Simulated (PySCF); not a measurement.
O (SMILES [O-]), charge -1, doublet; HF/aug-cc-pVDZ, IEF-PCM(water) (PySCF).

A correct input:

Input for PySCF:
```python
from pyscf import gto, scf, solvent

mol = gto.M(
    atom='''
O     0.00000000    0.00000000    0.00000000
''',
    basis='aug-cc-pvdz',
    charge=-1,
    spin=1,
    verbose=4,
)

mf = scf.UHF(mol)
mf = mf.PCM()
mf.with_solvent.method = 'IEF-PCM'
mf.with_solvent.eps = 78.3553
mf.kernel()
```

It converges to -74.91181 Eh.

Edit:
```diff
 mf.with_solvent.method = 'IEF-PCM'
-mf.with_solvent.eps = 78.3553
+mf.with_solvent.eps = 'water'
 mf.kernel()
```

**Question.** What does the program do after this edit?

**Answer.** Eps was given the solvent's name. The program stops before any SCF cycle: `TypeError: unsupported operand type(s) for -: 'str' and 'float'`.

Edit:
```diff
 mf.with_solvent.method = 'IEF-PCM'
-mf.with_solvent.eps = 78.3553
+mf.with_solvent.eps = 1.78
 mf.kernel()
```

**Question.** What happens when this is run?

**Answer.** The optical dielectric constant of water was typed for the static one. The run ends without an error, but with the wrong result: -74.83660 Eh against -74.91181 Eh for the correct input (47.19 kcal/mol).

Edit:
```diff
 mf = scf.UHF(mol)
-mf = mf.PCM()
-mf.with_solvent.method = 'IEF-PCM'
-mf.with_solvent.eps = 78.3553
+mf.PCM()
 mf.kernel()
```

**Question.** Predict the outcome of the edited job.

**Answer.** mf.PCM() returns a new object, which wasn't kept. The run ends without an error, but with the wrong result: -74.77737 Eh against -74.91181 Eh for the correct input (84.4 kcal/mol). Signs: <S^2> 0.77 in place of 0.76.
